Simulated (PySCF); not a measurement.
Lowest triplet excitation (TDA) (eV) of eight silicon and germanium compounds: TDDFT-PBE beside TDDFT-B3LYP, computed with PySCF for isolated molecules in the bases named; differences from unrounded values. The eight are the first of their class met in an unordered collection, after screening for sound electronic states; none was chosen by its value. Each molecule has one DFT geometry for both levels.

| molecule | basis | TDDFT-B3LYP | TDDFT-PBE | difference |
|---|---|---|---|---|
| Si(H)(F)(OMe)(NH2) (CH₆FNOSi), SMILES N[SiH](OC)F | def2-SVPD | 6.50 | 6.17 | -0.33 |
| C3H9NSi2, SMILES [SiH3][SiH2]CCC#N | def2-SVPD | 6.14 | 5.79 | -0.35 |
| C4H5NSi, SMILES N[SiH](C#C)C#C | def2-SVPD | 4.77 | 4.51 | -0.26 |
| CH6ClFOSi2, SMILES [Si@](Cl)(C)([SiH2]F)O | def2-SVPD | 5.33 | 4.89 | -0.45 |
| FH6NOSi2, SMILES O[Si@H](F)N[SiH3] | def2-SVPD | 6.21 | 5.74 | -0.46 |
| ClFH4SSi2, SMILES [SiH2](Cl)S[SiH2]F | def2-SVPD | 5.61 | 5.24 | -0.37 |
| H4O3SeSi, SMILES O[Si](O)(O)[SeH] | def2-SVPD | 4.99 | 4.75 | -0.24 |
| C2H6ClFSi, SMILES F[C@@H](Cl)C[SiH3] | def2-SVPD | 6.43 | 6.16 | -0.27 |

TDDFT-PBE lies below TDDFT-B3LYP in 8 and above it in 0 of the eight; the mean signed difference is -0.34 and the largest -0.46 eV.
